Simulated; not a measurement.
The aim was a calculation of C2Cl4, singlet, geometry from GFN2-xTB with B3LYP/3-21G.

The input:
Input:
```yaml
crystal:
  periodic: [false, false, false]
  atoms:
    - {symbol: C, position_ang: [0.00305246, 0.00262455, 0.66926011]}
    - {symbol: C, position_ang: [-0.00305246, -0.00262455, -0.66926011]}
    - {symbol: Cl, position_ang: [0.00298418, 1.45814059, 1.57060993]}
    - {symbol: Cl, position_ang: [0.01139454, -1.44577756, 1.58195950]}
    - {symbol: Cl, position_ang: [-0.00298418, -1.45814059, -1.57060993]}
    - {symbol: Cl, position_ang: [-0.01139454, 1.44577756, -1.58195950]}
basis:
  gaussian:
    orbitals: 3-21G.json
hamiltonian:
  xc: b3lyp
total_charge: 1
```
The basis file holds 3-21G in the JSON format of the Basis Set Exchange.

The log (banner, timings and long lists left out):

```
Functional definition: B3LYP
812 factors; integrals over basis functions are off by at most 2.8e-4 eV
mean field evaluation 1: about -51900.4588 eV, gradient 1.8e1 eV
mean field evaluation 2: about -51900.5909 eV, gradient 1.8e1 eV
mean field evaluation 4: about -51901.1529 eV, gradient 9.2e0 eV
mean field evaluation 8: about -51901.3741 eV, gradient 1.0e-2 eV
mean field evaluation 16: about -51746.5032 eV, gradient 3.2e2 eV
mean field -51901.37406033 eV, -1907.3403167022 hartree, gradient 7.3e-6 eV, S^2 0.750000; 1 other end points of the search recorded, 0 dependent functions left out
reference -51901.37430068 eV, -1907.3403255349 hartree; 40, 39 occupied and 30, 31 virtual orbitals, 812 factors
Total energy: -51901.37430068 eV, -1907.3403255349 hartree
```

Problem. Why isn't this the intended calculation, and what should change?

Solution. The charge was typed as 1. The run ends without an error, but with the wrong result: -1907.34033 Eh against -1907.68906 Eh for the correct input (218.8 kcal/mol). Signs: <S^2> 0.75 in place of 0.00. Mend: total_charge 0.
```diff
   xc: b3lyp
-total_charge: 1
```
